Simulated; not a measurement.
**Molecular dynamics of LiH17O9**

Input:

```yaml
accuracy: low
crystal:
  lattice:
    - [6.573138, 0.0, 0.0]
    - [0.0, 6.573138, 0.0]
    - [0.0, 0.0, 6.573138]
  atoms:
    - { symbol: O, position: [0.79623206, 0.16443024, 0.06782901] }
    - { symbol: H, position: [0.85256746, 0.27310333, 0.14830423] }
    - { symbol: H, position: [0.6550703, 0.15445714, 0.10769672] }
    - { symbol: O, position: [0.35006798, 0.06447655, 0.24755703] }
    - { symbol: H, position: [0.37960057, 0.16944769, 0.35738003] }
    - { symbol: H, position: [0.24254635, 0.12272197, 0.16614881] }
    - { symbol: O, position: [0.20330349, 0.71037277, 0.53816911] }
    - { symbol: H, position: [0.25436683, 0.78480709, 0.4216261] }
    - { symbol: H, position: [0.26858825, 0.57520862, 0.53268253] }
    - { symbol: O, position: [0.78217887, 0.61103393, 0.78206991] }
    - { symbol: H, position: [0.69781564, 0.50935261, 0.71473552] }
    - { symbol: H, position: [0.70113098, 0.65624376, 0.89958454] }
    - { symbol: O, position: [0.09519458, 0.10978559, 0.72060831] }
    - { symbol: H, position: [0.02429381, 0.19302932, 0.81934258] }
    - { symbol: H, position: [0.20502425, 0.19150275, 0.66467196] }
    - { symbol: O, position: [0.60165617, 0.7359874, 0.14368648] }
    - { symbol: H, position: [0.50064872, 0.84422639, 0.15932638] }
    - { symbol: H, position: [0.72227582, 0.80059495, 0.19843697] }
    - { symbol: O, position: [0.68329803, 0.98337582, 0.56481106] }
    - { symbol: H, position: [0.61815792, 1.11972616, 0.55862486] }
    - { symbol: H, position: [0.57080533, 0.89138383, 0.58665111] }
    - { symbol: O, position: [0.10517918, 0.46270966, 0.03407235] }
    - { symbol: H, position: [0.00938935, 0.51151637, -0.06877937] }
    - { symbol: H, position: [0.23753424, 0.50453235, -0.01557718] }
    - { symbol: Li, position: [0.94831246, 0.86271359, 0.64360159] }
    - { symbol: O, position: [0.45112154, 0.33721702, 0.52892621] }
    - { symbol: H, position: [0.51445992, 0.4205951, 0.42577437] }
basis:
  ecutwfc: 500.0
kpoints:
  mp_grid: { grid: [1, 1, 1] }
hamiltonian:
  xc: r2scan
  dispersion: d3bj
scf:
  occupations: { method: fermi_dirac, width: 0.05 }
  lower_state_search: "off"
md:
  timestep: 0.5
  n_steps: 40
  ensemble: nvt_langevin
  temperature: 700.0
  initial_velocities: maxwell_boltzmann
  seed: 659575
  friction: 0.02
  masses: [{ species: H, mass: 2.014 }]
```

Launched with:

```bash
$ dft run input.yaml --threads 1 --pin off --max-ram 3072MiB --backend cpu --events-out ev --progress --plain --runs-dir out
```

It starts from a partly relaxed structure (largest force component 0.33 eV/Å).

Output, in part (step lines):

```
md step     0: t =     0.00 fs  T =   674.1 K  F+E_penalty+E_count = -5598.42163719 eV  E_kin = 2.352532 eV  (9 SCF iters)
md step     1: t =     0.50 fs  T =   659.3 K  F+E_penalty+E_count = -5598.39124036 eV  E_kin = 2.300999 eV  (8 SCF iters)
md step     2: t =     1.00 fs  T =   634.9 K  F+E_penalty+E_count = -5598.29852149 eV  E_kin = 2.215827 eV  (8 SCF iters)
md step     3: t =     1.50 fs  T =   569.1 K  F+E_penalty+E_count = -5598.17009732 eV  E_kin = 1.986041 eV  (8 SCF iters)
md step     4: t =     2.00 fs  T =   532.1 K  F+E_penalty+E_count = -5598.03782267 eV  E_kin = 1.857153 eV  (8 SCF iters)
md step     5: t =     2.50 fs  T =   508.6 K  F+E_penalty+E_count = -5597.92766995 eV  E_kin = 1.775135 eV  (6 SCF iters)
md step     6: t =     3.00 fs  T =   474.9 K  F+E_penalty+E_count = -5597.85732017 eV  E_kin = 1.657296 eV  (5 SCF iters)
md step     7: t =     3.50 fs  T =   448.3 K  F+E_penalty+E_count = -5597.83173258 eV  E_kin = 1.564475 eV  (6 SCF iters)
md step     8: t =     4.00 fs  T =   449.9 K  F+E_penalty+E_count = -5597.84825943 eV  E_kin = 1.570244 eV  (5 SCF iters)
md step     9: t =     4.50 fs  T =   446.9 K  F+E_penalty+E_count = -5597.89010777 eV  E_kin = 1.559659 eV  (6 SCF iters)
md step    10: t =     5.00 fs  T =   462.2 K  F+E_penalty+E_count = -5597.93895376 eV  E_kin = 1.612929 eV  (8 SCF iters)
md step    11: t =     5.50 fs  T =   472.6 K  F+E_penalty+E_count = -5597.98230874 eV  E_kin = 1.649409 eV  (5 SCF iters)
md step    12: t =     6.00 fs  T =   481.4 K  F+E_penalty+E_count = -5597.99758628 eV  E_kin = 1.680212 eV  (6 SCF iters)
md step    13: t =     6.50 fs  T =   473.3 K  F+E_penalty+E_count = -5597.97357633 eV  E_kin = 1.651863 eV  (6 SCF iters)
md step    14: t =     7.00 fs  T =   468.9 K  F+E_penalty+E_count = -5597.91780655 eV  E_kin = 1.636444 eV  (5 SCF iters)
md step    15: t =     7.50 fs  T =   477.5 K  F+E_penalty+E_count = -5597.83416626 eV  E_kin = 1.666607 eV  (6 SCF iters)
md step    16: t =     8.00 fs  T =   473.1 K  F+E_penalty+E_count = -5597.72780439 eV  E_kin = 1.651217 eV  (6 SCF iters)
md step    17: t =     8.50 fs  T =   453.0 K  F+E_penalty+E_count = -5597.60677843 eV  E_kin = 1.581152 eV  (6 SCF iters)
md step    18: t =     9.00 fs  T =   398.2 K  F+E_penalty+E_count = -5597.49943060 eV  E_kin = 1.389669 eV  (6 SCF iters)
md step    19: t =     9.50 fs  T =   369.6 K  F+E_penalty+E_count = -5597.43511245 eV  E_kin = 1.289765 eV  (6 SCF iters)
md step    20: t =    10.00 fs  T =   381.8 K  F+E_penalty+E_count = -5597.41230556 eV  E_kin = 1.332441 eV  (8 SCF iters)
md step    21: t =    10.50 fs  T =   405.8 K  F+E_penalty+E_count = -5597.44146623 eV  E_kin = 1.416083 eV  (6 SCF iters)
md step    22: t =    11.00 fs  T =   408.4 K  F+E_penalty+E_count = -5597.51359360 eV  E_kin = 1.425453 eV  (6 SCF iters)
md step    23: t =    11.50 fs  T =   440.7 K  F+E_penalty+E_count = -5597.59579166 eV  E_kin = 1.538155 eV  (6 SCF iters)
md step    24: t =    12.00 fs  T =   446.2 K  F+E_penalty+E_count = -5597.65829684 eV  E_kin = 1.557129 eV  (6 SCF iters)
md step    25: t =    12.50 fs  T =   451.7 K  F+E_penalty+E_count = -5597.67714784 eV  E_kin = 1.576530 eV  (6 SCF iters)
md step    26: t =    13.00 fs  T =   456.7 K  F+E_penalty+E_count = -5597.64368223 eV  E_kin = 1.593838 eV  (6 SCF iters)
md step    27: t =    13.50 fs  T =   442.1 K  F+E_penalty+E_count = -5597.56501144 eV  E_kin = 1.543069 eV  (6 SCF iters)
md step    28: t =    14.00 fs  T =   446.1 K  F+E_penalty+E_count = -5597.45064853 eV  E_kin = 1.556851 eV  (6 SCF iters)
md step    29: t =    14.50 fs  T =   405.7 K  F+E_penalty+E_count = -5597.33041092 eV  E_kin = 1.415859 eV  (6 SCF iters)
md step    30: t =    15.00 fs  T =   375.6 K  F+E_penalty+E_count = -5597.22764437 eV  E_kin = 1.310938 eV  (8 SCF iters)
md step    31: t =    15.50 fs  T =   357.0 K  F+E_penalty+E_count = -5597.15257328 eV  E_kin = 1.246063 eV  (6 SCF iters)
md step    32: t =    16.00 fs  T =   380.6 K  F+E_penalty+E_count = -5597.12297069 eV  E_kin = 1.328301 eV  (6 SCF iters)
md step    33: t =    16.50 fs  T =   394.7 K  F+E_penalty+E_count = -5597.13874079 eV  E_kin = 1.377670 eV  (6 SCF iters)
md step    34: t =    17.00 fs  T =   401.5 K  F+E_penalty+E_count = -5597.17616880 eV  E_kin = 1.401216 eV  (6 SCF iters)
md step    35: t =    17.50 fs  T =   437.9 K  F+E_penalty+E_count = -5597.20652414 eV  E_kin = 1.528408 eV  (6 SCF iters)
md step    36: t =    18.00 fs  T =   454.2 K  F+E_penalty+E_count = -5597.21502911 eV  E_kin = 1.585244 eV  (5 SCF iters)
md step    37: t =    18.50 fs  T =   447.2 K  F+E_penalty+E_count = -5597.19908688 eV  E_kin = 1.560899 eV  (6 SCF iters)
md step    38: t =    19.00 fs  T =   439.7 K  F+E_penalty+E_count = -5597.16331927 eV  E_kin = 1.534659 eV  (6 SCF iters)
md step    39: t =    19.50 fs  T =   415.3 K  F+E_penalty+E_count = -5597.13090171 eV  E_kin = 1.449527 eV  (6 SCF iters)
md step    40: t =    20.00 fs  T =   428.7 K  F+E_penalty+E_count = -5597.12125014 eV  E_kin = 1.496253 eV  (8 SCF iters)
```

The run went to its last step. The mean temperature of the second half is 40 % below the set value. A run of 0.02 ps of so small a system gives no equilibrium averages. Limits of this set-up: coarse k mesh, low accuracy level.

Mean squared displacements from the first frame to the last, about the centre of mass: O 0.02 Å², H 0.07 Å², Li 0.06 Å².

Last frame:

```xyz
27
Lattice="6.5731 0.0000 0.0000 0.0000 6.5731 0.0000 0.0000 0.0000 6.5731" Properties=species:S:1:pos:R:3
O 5.218 1.039 0.440
H 5.667 1.776 0.860
H 4.301 1.008 0.741
O 2.262 0.406 1.553
H 2.517 0.891 2.305
H 1.661 0.963 0.991
O 1.393 4.764 3.456
H 1.857 5.320 2.793
H 1.907 3.998 3.559
O 5.293 4.017 5.265
H 4.609 3.368 4.907
H 4.773 4.505 5.938
O 0.570 0.724 4.593
H 0.226 1.336 5.221
H 1.086 1.252 3.877
O 4.062 4.740 0.966
H 3.267 5.203 1.084
H 4.785 5.228 1.383
O 4.505 6.335 3.754
H 4.127 7.216 3.587
H 3.705 5.768 3.879
O 0.643 3.106 0.463
H -0.114 3.518 -0.066
H 1.513 3.459 0.174
Li 6.485 5.570 4.177
O 3.022 2.365 3.422
H 3.314 3.079 2.785
```

The run took 8.3 min on 1 thread of Arm Neoverse V1, with other jobs on the host, peak memory 0.56 GiB.
